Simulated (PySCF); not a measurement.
PBE against PBE0 for molecules with a metal or metalloid centre: HOMO–LUMO gap of the Kohn–Sham levels.

Values in eV, from PySCF. Where two bases are given, the first is that of PBE. PBE0 is a level with its own limits.

```json
[
 {"system": "[GeH3]/[CH]=C\\c1ccco1 singlet", "basis": "def2-TZVP", "PBE": "3.30", "PBE0": "5.03", "PBE − PBE0": "-1.73"},
 {"system": "CC(C)[SiH2]S singlet", "basis": "def2-TZVP", "PBE": "5.50", "PBE0": "7.59", "PBE − PBE0": "-2.09"},
 {"system": "CC(C)CC[SeH] singlet", "basis": "def2-SVP", "PBE": "4.66", "PBE0": "6.81", "PBE − PBE0": "-2.14"},
 {"system": "BrC[SiH2]Br singlet", "basis": "def2-TZVP", "PBE": "5.08", "PBE0": "7.30", "PBE − PBE0": "-2.22"},
 {"system": "Bc1cccc(C(F)(F)F)c1 singlet", "basis": "def2-SVP", "PBE": "3.83", "PBE0": "5.73", "PBE − PBE0": "-1.90"},
 {"system": "Cl[Si](Cl)(Cl)/C=C\\Br singlet", "basis": "def2-TZVP", "PBE": "4.20", "PBE0": "6.21", "PBE − PBE0": "-2.01"},
 {"system": "[SiH3]O[SiH2]Cl singlet", "basis": "def2-TZVP", "PBE": "6.24", "PBE0": "8.51", "PBE − PBE0": "-2.28"},
 {"system": "CSCC[Si](C)(C)C singlet", "basis": "def2-SVP", "PBE": "5.14", "PBE0": "7.27", "PBE − PBE0": "-2.13"},
 {"system": "CC(C)/C=C\\[SeH] singlet", "basis": "def2-TZVP", "PBE": "4.40", "PBE0": "6.39", "PBE − PBE0": "-1.98"},
 {"system": "O[SiH2]c1cccs1 singlet", "basis": "def2-TZVP", "PBE": "4.35", "PBE0": "6.20", "PBE − PBE0": "-1.86"}
]
```

### Question
What do these rows say about the size and sign of the difference from PBE0?

### Answer
The mean difference from PBE0 is -2.03 eV (median -2.05) and the mean absolute one 2.03 eV (median 2.05); PBE lies above in 0 and below in 10 of 10 cases. It is closest for [GeH3]/[CH]=C\c1ccco1 singlet (-1.73), O[SiH2]c1cccs1 singlet (-1.86), Bc1cccc(C(F)(F)F)c1 singlet (-1.90) and furthest off for [SiH3]O[SiH2]Cl singlet (-2.28), BrC[SiH2]Br singlet (-2.22), CC(C)CC[SeH] singlet (-2.14).
